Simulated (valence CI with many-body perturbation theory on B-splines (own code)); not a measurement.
# W³⁺ in brief

Level of theory: valence CI with perturbative core correlation (CI+MBPT): three valence electrons over a frozen Dirac-Fock core [Xe] 4f14, radial functions for each j: 9 s, 9 p, 10 d, 8 f, 5 g, 3 h, 1 i, with the one-electron correlation potential Σ1 (screened to all orders), the two-electron term Σ2, the three-electron term Σ3, Breit, model QED; selected single and double excitations, second order for the rest, scaled by the run's own slope (own B-spline code, finite nucleus).

Set against measurement, 53 firmly paired levels are off by 1247 cm⁻¹ on average, the worst by 2882. With 11 doubtful pairs counted in, the figures over all 64 are 1259 and 2882. The measured levels come from a selection out of J. Phys. B 45, 035001 (2012).

Names give the largest LS component (configuration and term), which can be under half, so a name can repeat, a term be missing and a line seem to break the LS rules; names also repeat where a configuration has a term twice.

Rates and lifetimes use the calculated energies. Strong lines usually hold to 10 to 20 %, long lifetimes can be off by a factor of two.

Q: What is the ground level?

A: 5d3 4F_3/2, composition 88 % 5d3 4F + 10 % 5d3 2D, g = 0.454.

Q: How is the term 4F of the ground level split?

A: J = 3/2 at 0.0, J = 5/2 at 3459, J = 7/2 at 6672, J = 9/2 at 9252 cm⁻¹.

Q: Where does the other parity begin?

A: At 5d2 6p 4G°_5/2, 86667 cm⁻¹.

Q: What is the ionisation energy?

A: 37.938 eV; NIST lists 38.2 ± 0.4 eV (semi-empirical).

Q: Among levels below 116356 cm⁻¹, which E1 lines absorb most strongly from the ground level?

A: to 5d2 6p 4F°_3/2 at 109.8 nm, f = 0.197; to 5d2 6p 4D°_1/2 at 100.1 nm, f = 0.126; to 5d2 6p 4G°_5/2 at 115.4 nm, f = 0.0484.

Timing: the run behind this took 3.1 min of wall time on one thread of Intel Xeon at 2.3 GHz. The host was shared with other jobs, which can slow a run.
